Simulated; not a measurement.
Results of a calculation; reference values are marked as such.
All-electron atom: Lr IV in [Rn] 5f14 (the NIST ground configuration). Level of theory: scalar-relativistic Kohn-Sham, r2SCAN, spin-unpolarised, spherical densities, finite nucleus; meta-GGA in the generalised Kohn-Sham scheme; Fermi nuclear charge, rms radius 5.95 fm (estimated from 0.836 A^(1/3) + 0.57 fm) (a radial shooting solver on a logarithmic mesh with Libxc functionals).

Radial electron density D(r) = 4 pi r^2 rho(r):

```
   r/bohr * D(r) (the largest magnitude, 209, reaches the edge; | marks zero)
0.0005645 |     *
 0.000652 |      *
 0.000759 |       *
0.0008766 |        *
 0.001012 |          *
 0.001169 |            *
  0.00135 |              *
 0.001572 |                 *
 0.001815 |                   *
 0.002096 |                      *
 0.002421 |                         *
 0.002796 |                            *
 0.003255 |                               *
 0.003759 |                                  *
 0.004342 |                                    *
 0.005014 |                                      *
 0.005837 |                                        *
 0.006741 |                                        *
 0.007785 |                                        *
 0.008991 |                                      *
  0.01038 |                                     *
  0.01209 |                                   *
  0.01396 |                                  *
  0.01612 |                                   *
  0.01862 |                                     *
   0.0215 |                                         *
  0.02503 |                                              *
  0.02891 |                                                   *
  0.03339 |                                                      *
  0.03856 |                                                      *
  0.04453 |                                                   *
  0.05184 |                                              *
  0.05987 |                                           *
  0.06915 |                                            *
  0.07986 |                                                *
  0.09223 |                                                    *
   0.1074 |                                                     *
    0.124 |                                                *
   0.1432 |                                        *
   0.1654 |                                   *
    0.191 |                                   *
   0.2223 |                                       *
   0.2568 |                                        *
   0.2966 |                                  *
   0.3425 |                         *
   0.3955 |                 *
   0.4605 |              *
   0.5318 |              *
   0.6142 |              *
   0.7093 |            *
   0.8257 |         *
   0.9536 |       *
    1.101 |     *
    1.272 |   *
    1.469 |  *
     1.71 | *
    1.975 |*
    2.281 *
    2.634 *
    3.042 *
    3.541 *
     4.09 *
    4.723 *
```

D(r) has 5 maxima, at r = 0.00669, 0.0356, 0.102, 0.243, 0.562 bohr, and minima at 0.0143, 0.0633, 0.176, 0.483 bohr, inside which lie 1.80, 10.70, 30.32, 62.97 electrons.

The calculation behind this took 0.16 s (wall time) on one thread (processor not recorded).
